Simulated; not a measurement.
Input (r2SCAN/def2-TZVP):

Input:
```yaml
crystal:
  periodic: [false, false, false]
  atoms:
    - {symbol: Se, position_ang: [0.00000000, -0.00000000, -0.00000000]}
    - {symbol: H, position_ang: [1.56119827, 0.00419942, 0.00096520]}
    - {symbol: H, position_ang: [-1.56119827, -0.00419942, -0.00096520]}
    - {symbol: H, position_ang: [-0.00420244, 1.56119085, 0.00490646]}
    - {symbol: H, position_ang: [0.00420244, -1.56119085, -0.00490646]}
    - {symbol: H, position_ang: [-0.00095200, -0.00490904, 1.56119621]}
    - {symbol: H, position_ang: [0.00095200, 0.00490904, -1.56119621]}
basis:
  gaussian:
    orbitals: def2-TZVP
hamiltonian:
  xc: {name: r2SCAN}
relax: {f_tol: 0.003, max_steps: 100}
```

End of the output:

```
mean field evaluation 8: about -65440.5056 eV, gradient 3.3e-4 eV
mean field -65440.50563287 eV, -2404.8942248401 hartree, gradient 1.6e-5 eV, S^2 0.000000; 0 other end points of the search recorded, 0 dependent functions left out
the calculation of the forces begins
reference -65440.50564382 eV, -2404.8942252426 hartree; 20, 20 occupied and 64, 64 virtual orbitals, 651 factors
relax step   1: F+E_penalty+E_count = -65440.50563287 eV  Δ(F+E_penalty+E_count) = +0.000e0 eV  max|allowed force component| = 1.075e-2 eV/Å  Δτ_max = 0.0000 Å  (24 SCF iters, accepted)
these checks for a lower state are left out or cut short: starts, cluster_reference, orbital_swaps, neighbouring_geometries, increment
integrals: 0.02 GiB planned
651 factors; their error is unknown
mean field: 0.19 GiB planned
mean field evaluation 16: about -65440.5057 eV, gradient 4.3e-6 eV
mean field -65440.50565475 eV, -2404.8942256441 hartree, gradient 5.3e-5 eV, S^2 0.000000; 0 other end points of the search recorded, 0 dependent functions left out
the calculation of the forces begins
reference -65440.50566570 eV, -2404.8942260465 hartree; 20, 20 occupied and 64, 64 virtual orbitals, 651 factors
relax step   2: F+E_penalty+E_count = -65440.50565475 eV  Δ(F+E_penalty+E_count) = -2.188e-5 eV  max|allowed force component| = 1.254e-3 eV/Å  Δτ_max = 0.0006 Å  (19 SCF iters, accepted)
integrals: 0.02 GiB planned
651 factors; their error is unknown
mean field: 0.19 GiB planned
mean field evaluation 32: about -65440.5057 eV, gradient 5.3e-5 eV
mean field -65440.50565475 eV, -2404.8942256441 hartree, gradient 5.3e-5 eV, S^2 0.000000; 1 other end points of the search recorded, 0 dependent functions left out
the calculation of the forces begins
reference -65440.50566570 eV, -2404.8942260465 hartree; 20, 20 occupied and 64, 64 virtual orbitals, 651 factors
Total energy: -65440.50566570 eV, -2404.8942260465 hartree
Atom 0 at    -0.000000    -0.000000     0.000000 Å, force    -0.000000    -0.000000     0.000000 eV/Å
Atom 1 at     1.560591     0.004198     0.000965 Å, force    -0.001253    -0.000003    -0.000001 eV/Å
Atom 2 at    -1.560591    -0.004198    -0.000965 Å, force     0.001253     0.000003     0.000001 eV/Å
Atom 3 at    -0.004201     1.560584     0.004905 Å, force     0.000003    -0.001254    -0.000004 eV/Å
Atom 4 at     0.004201    -1.560584    -0.004905 Å, force    -0.000003     0.001254     0.000004 eV/Å
Atom 5 at    -0.000952    -0.004907     1.560589 Å, force     0.000001     0.000004    -0.001253 eV/Å
Atom 6 at     0.000952     0.004907    -1.560589 Å, force    -0.000001    -0.000004     0.001253 eV/Å
Dipole moment:    -0.000000    -0.000000    -0.000000 e Å
```
